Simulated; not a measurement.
Values are calculated unless marked as measured or tabulated.
Fr4+, configuration [Hg] 6p3 (the NIST ground configuration).

Code: a radial shooting solver on a logarithmic mesh with Libxc functionals. Model: scalar-relativistic Kohn-Sham, r2SCAN, spin-polarised, spherical densities, finite nucleus; open shells are filled with parallel spins first (spin-orbit coupling, left out, can overturn this in heavy ions); meta-GGA in the generalised Kohn-Sham scheme; Fermi nuclear charge, rms radius 5.6951 fm.

Energy parts (eV):
| part | energy |
|---|---|
| total | -659814.23 |
| kinetic | 759052.96 |
| electron-nucleus | -1653475.89 |
| Hartree | 246232.44 |
| exchange-correlation | -11623.74 |

Orbitals (lengths in bohr, moments of r in powers of bohr; r(max) is where P^2 peaks):
| orbital | occ. | eigenvalue (eV) | r(max) |
|---|---|---|---|
| 1s up | 1 | -101469.5 | 0.008953 |
| 1s down | 1 | -101469.3 | 0.008953 |
| 2s up | 1 | -18630.30 | 0.05251 |
| 2s down | 1 | -18630.28 | 0.05251 |
| 2p up | 3 | -15757.86 | 0.04426 |
| 2p down | 3 | -15757.77 | 0.04426 |
| 3s up | 1 | -4639.814 | 0.1482 |
| 3s down | 1 | -4639.764 | 0.1482 |
| 3p up | 3 | -3827.045 | 0.1496 |
| 3p down | 3 | -3826.975 | 0.1496 |
| 3d up | 5 | -3057.747 | 0.1222 |
| 3d down | 5 | -3057.674 | 0.1222 |
| 4s up | 1 | -1161.445 | 0.3316 |
| 4s down | 1 | -1161.306 | 0.3316 |
| 4p up | 3 | -894.3501 | 0.3516 |
| 4p down | 3 | -894.2111 | 0.3516 |
| 4d up | 5 | -603.0754 | 0.3560 |
| 4d down | 5 | -602.9160 | 0.3560 |
| 4f up | 7 | -287.4638 | 0.3150 |
| 4f down | 7 | -287.2858 | 0.3150 |
| 5s up | 1 | -265.9771 | 0.7047 |
| 5s down | 1 | -265.5717 | 0.7051 |
| 5p up | 3 | -187.0840 | 0.7819 |
| 5p down | 3 | -186.8091 | 0.7827 |
| 5d up | 5 | -99.0809 | 0.9046 |
| 5d down | 5 | -98.5802 | 0.9044 |
| 6s up | 1 | -67.9438 | 1.563 |
| 6s down | 1 | -64.3582 | 1.538 |
| 6p up | 3 | -49.0735 | 1.839 |
| 6p down | 0 | -44.7444 | 1.822 |

The highest occupied level is 6p up at -49.073 eV. For comparison, the ionisation energy in NIST's Atomic Spectra Database is 50 eV (theoretical). In exact Kohn-Sham theory the highest level is minus the ionisation energy, but local and semilocal functionals leave it too shallow, through self-interaction and a potential that decays too fast; potentials with the right tail come closer. Summed over all electrons, <r^2> = 43.88 bohr^2, which gives a Langevin (diamagnetic) susceptibility term of -34.8 x 10^-6 cm^3/mol.

Run time: the calculation behind this needed 0.35 s (wall time) on one thread (processor not recorded).
